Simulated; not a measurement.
Reactions of `C[S][Ti]([F])([F])[Cl]`.

Calculated with an electronic-structure code (gas phase, PBE0-D4/def2-TZVP geometries, no zero-point term in ΔE). CCSD(T)/CBS adds triple-zeta CCSD(T) − MP2 to the extrapolated MP2 energy (def2 sets, frozen cores). This one scheme is used for every species. Functionals use def2-TZVPP. Triplets are unrestricted, without spin–orbit coupling. def2 core potentials past Kr. For Ge, I, Se, Ti, Zr outer-core shells are correlated without core-valence functions, which leaves a few kJ/mol of doubt a bond. Scalar relativity is left out up to krypton. One conformer a species, not always the lowest. Close contacts that the SMILES don't draw, and that count in the energies: H···Zr 2.61 Å in `C[S][Zr]([F])([F])[Cl]`.

```tsv
reaction	r2SCAN-D4 (kcal/mol)
`C[S][Ti]([F])([F])[Cl]` + H₂Se → `[F][Ti]([F])([Cl])[SeH]` + CH₃SH	0.2
`C[S][Ti]([F])([F])[Cl]` + `[NH2][GeH]([F])[Cl]` → `C[NH][GeH]([F])[Cl]` + `[F][Ti]([F])([SH])[Cl]`	8.5
`C[S][Ti]([F])([F])[Cl]` + `[F][Zr]([F])([Cl])[SeH]` → `[F][Ti]([F])([Cl])[SeH]` + `C[S][Zr]([F])([F])[Cl]`	1.8
`C[S][Ti]([F])([F])[Cl]` + HI → `[F][Ti]([F])([Cl])[I]` + CH₃SH	-9.3
`C[S][Ti]([F])([F])[Cl]` + `CCI` → `[F][Ti]([F])([Cl])[I]` + `CCSC`	-9.5
`C[S][Ti]([F])([F])[Cl]` → `[CH2]` (triplet) + `[F][Ti]([F])([SH])[Cl]`	97.4
`C[S][Ti]([F])([F])[Cl]` + `C=C(O)C=N` → `C=C(C=N)OC` + `[F][Ti]([F])([SH])[Cl]`	18.9
`C[S][Ti]([F])([F])[Cl]` + H₂S → `[F][Ti]([F])([SH])[Cl]` + CH₃SH	1.7
`C[S][Ti]([F])([F])[Cl]` + HCl → `[F][Ti]([F])([Cl])[Cl]` + CH₃SH	-11.5
`C[S][Ti]([F])([F])[Cl]` + H–F → `[F][Ti]([F])([F])[Cl]` + CH₃SH	-17.1
```

Q: Give the CCSD(T)/CBS values in the same order. (Estimate.)

A: the program gave: 0.1, 8.8, 2.2, -9.0, -8.0, 103.1, 17.7, 2.3, -10.2, -13.1 kcal/mol.

Largest T1 diagnostic: 0.025, for `[F][Ti]([F])([SH])[Cl]`, so its coupled-cluster energy is less sure.

Wall times of runs on species here (2 to 13 atoms): PBE0-D4/def2-TZVPP single point (21 runs), 0.15 to 7 s each on 2 to 4 threads, plus one NVIDIA H100 GPU for 2 of the runs; PBE0-D4/def2-TZVP vibrational analysis (21 runs), 1.2 s to 4.4 min each on 2 to 4 threads, plus one NVIDIA H100 GPU for 3 of the runs. They ran on various AMD EPYC, Arm Neoverse and Intel Xeon processors (where recorded). Some hosts and some GPUs were shared with other jobs. The program was a development build.
